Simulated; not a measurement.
The numbers below are computed, except where a source is named.
F+, configuration [He] 2s1.5 2p4.5 (fractional occupations, a model configuration).

Code: a radial shooting solver on a logarithmic mesh with Libxc functionals. Model: scalar-relativistic Kohn-Sham, SCAN, spin-polarised, spherical densities, finite nucleus; open shells are filled with parallel spins first; meta-GGA in the generalised Kohn-Sham scheme; Fermi nuclear charge, rms radius 2.8976 fm.

Energy parts (hartree):
total: -98.78103
kinetic: 98.73379
electron-nucleus: -231.66842
Hartree: 43.95061
exchange-correlation: -9.79702

Orbitals (lengths in bohr, moments of r in powers of bohr; <r^-3> diverges for s and p1/2):
orbital  occ.  eigenvalue (hartree)  <r^-3>
1s up       1             -25.40786       -
1s down     1             -25.32723       -
2s up       1              -1.89291       -
2s down   0.5              -1.69536       -
2p up       3              -1.14372   9.296
2p down   1.5              -0.94665   8.558

The highest occupied level is 2p down at -25.760 eV. Spin moment in Bohr magnetons: 2. The spin density at the nucleus is 6.885 e/bohr^3 (1s -0.453, 2s 7.338).

The run behind this took 0.13 s of wall time on one thread (processor not recorded).
